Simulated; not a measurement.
Relaxation of CH5B2Si (9 atoms, charge 1, multiplicity 1), to a largest force component of 0.015 eV/Å in at most 40 steps.

Theory: RKS BLYP-D4/def2-SVP.

```xyz
9
Properties=species:S:1:pos:R:3
B -0.231 2.089 -1.021
C 0.058 0.770 -0.669
Si 0.407 -0.926 -0.186
B -0.103 -1.779 1.500
H 0.062 2.616 -2.018
H -0.818 2.805 -0.310
H 1.140 -1.498 -1.316
H -0.703 -1.186 2.308
H 0.188 -2.890 1.713
```

**Question.** Where does it end, and by what steps?

**Answer.** The run ended unconverged. Limits of this set-up: the dipole of an ion depends on the origin. After 39 steps the energy has fallen by 1.880 eV; H5 moved furthest, 1.50 Å. Parted: B1–H5. Joined: C2–H5.

| step | energy less start (eV) | largest force component (eV/Å) | accepted |
| --- | --- | --- | --- |
| 0 | 0.0000 | 2.204 | yes |
| 2 | -0.2659 | 0.124 | yes |
| 4 | -0.2717 | 0.052 | yes |
| 6 | -0.2735 | 0.060 | yes |
| 8 | -0.2742 | 0.037 | yes |
| 10 | -0.2659 | 0.620 | no |
| 12 | -0.2785 | 0.107 | yes |
| 14 | -0.2830 | 0.146 | yes |
| 16 | -0.3069 | 0.305 | yes |
| 18 | -0.4581 | 0.886 | yes |
| 20 | -1.1753 | 1.886 | yes |
| 22 | -1.5731 | 0.760 | yes |
| 24 | -1.6916 | 0.751 | yes |
| 26 | -1.7956 | 0.302 | yes |
| 28 | -1.7959 | 0.699 | no |
| 30 | -1.8479 | 0.125 | yes |
| 32 | -1.8620 | 0.207 | yes |
| 34 | -1.8659 | 0.551 | no |
| 36 | -1.8726 | 0.049 | yes |
| 38 | -1.8782 | 0.213 | yes |
| 39 | -1.8800 | 0.120 | yes |

```xyz
9
Properties=species:S:1:pos:R:3
B -0.405 1.916 -0.229
C 0.267 0.975 -1.044
Si 0.350 -0.752 -0.564
B -0.181 -1.355 1.296
H 0.699 1.259 -2.025
H -1.005 2.649 0.491
H 0.913 -1.668 -1.602
H -1.285 -1.081 1.717
H 0.646 -1.942 1.959
```

The run took 95 s on 1 thread of Arm Neoverse V1, with other jobs on the host, peak memory 0.12 GiB.
